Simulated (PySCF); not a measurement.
# What moves σ(Si)?

GIAO PBE0/pcSseg-1 on PBE0-D3(BJ)/def2-SVP geometries (PySCF, gas phase, non-relativistic):

| SMILES | IAO charge (e) of Si | σ(Si) (ppm) |
| --- | --- | --- |
| CS[SiH3] | 0.516 | 397.9 |
| CS[SiH2]C(=O)N(C)C | 0.604 | 385.8 |
| C[SiH2]SC | 0.697 | 366.8 |
| CS[SiH2]OC(C)=O | 0.891 | 353.2 |
| CCC[SiH2]SC | 0.683 | 363.6 |
| COC(=O)[SiH2]SC | 0.631 | 397.0 |

Task: Fit σ(Si) as a line in the IAO charge of Si. How well does it hold?

Result: σ = 464.3 − 129.7 x, with x in e; correlation -0.87, rms deviation 8.5 ppm, largest 14.5 ppm at `COC(=O)[SiH2]SC`. A charge says how many electrons sit at the atom, not how easily they circulate, so such a line holds only within like compounds.

Task: A further member, `CS[SiH2]c1ccccc1`, has x = 0.679. What does the line predict, and what does the calculation give?

Result: The line gives 376.2 ppm; the calculation 373.6 ppm, a difference of -2.6 ppm, within the usual scatter of the fit.

Timing: 7 timed runs behind this (PBE0/pcSseg-1 NMR shielding; inputs of 9 to 19 atoms) took 4.7 to 75 s of wall time each (median 27 s), on one thread of various Arm Neoverse and Intel Xeon processors (where recorded). Some hosts were shared with other jobs, which can slow a run.
